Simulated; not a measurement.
CH8NPSi2 (`[SiH3]CN1[SiH2]P1`). Charge 0, multiplicity 1.

Z-matrix (Å, degrees):
```
Si
C 1 1.886
H 1 1.485 2 110.4
H 1 1.488 2 110.3 3 121.3
H 1 1.490 2 108.9 3 -119.2
N 2 1.441 1 109.9 3 64.9
H 2 1.101 1 109.6 3 -171.2
H 2 1.097 1 108.7 3 -55.3
P 6 1.767 2 127.9 1 -174.5
Si 6 1.706 2 139.6 1 64.1
H 9 1.445 6 100.2 2 -61.5
H 10 1.480 6 117.8 2 -110.3
H 10 1.484 6 118.7 2 30.8
```

(1) What are the harmonic wavenumbers in cm⁻¹ at PBE0-D4/def2-TZVP (finite differences of forces, unscaled)? (An estimate is asked.)

(2) Is this a minimum?

(3) Give the ideal-gas thermochemistry at 298.15 K and 1 bar (rigid rotor, harmonic oscillator; point group C1, symmetry number 1).

Answers

(1) The program gave: 60, 104, 109, 178, 261, 447, 481, 512, 558, 606, 648, 683, 722, 724, 763, 858, 917, 927, 938, 948, 968, 1219, 1233, 1285, 1465, 2209, 2223, 2224, 2235, 2236, 2251, 2982, 3047.

(2) Yes, all 33 modes are real.

(3) Zero-point energy 221.5 kJ/mol; H(298) − E = 245.2 kJ/mol; entropy 372.8 J/(mol·K), of which translation 168.7, rotation 117.9, vibration 86.3; G(298) − E = 134.1 kJ/mol. Modes under 100 cm⁻¹ are hindered rotations or soft bends, so the harmonic entropy is rough.

Wall-clock times of runs on this molecule (13 atoms): PBE0-D4/def2-TZVP relaxation, 38 s; PBE0-D4/def2-TZVP vibrational analysis, 2.4 min. They ran on 4 threads of Intel Xeon 6975P-C. The hosts were shared, so the times are rough. The program was a development build.
